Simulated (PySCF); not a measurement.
**Correlation energy of Co⁻ (cobalt, charge -1)**

[Ar] 3d8 4s2, high-spin 3F determinant. Computed with PySCF 2.14 in dyall-av2z (16s12p7d2f, 101 functions), with the non-relativistic Hamiltonian (point nucleus). Frozen: [Ar]; 10 electrons correlated; the 33 highest virtual orbitals of each spin left out.

```tsv
level	correlation energy (mhartree)
CCSD	-298.00
(T)	-18.31
CCSD(T)	-316.31
```

Diagnostics: T1 = 0.078, D1 = 0.3188, largest double amplitude 0.110.

Is a single reference adequate?

Not fully. T1 exceeds 0.03, a sign that the reference determinant is poor.
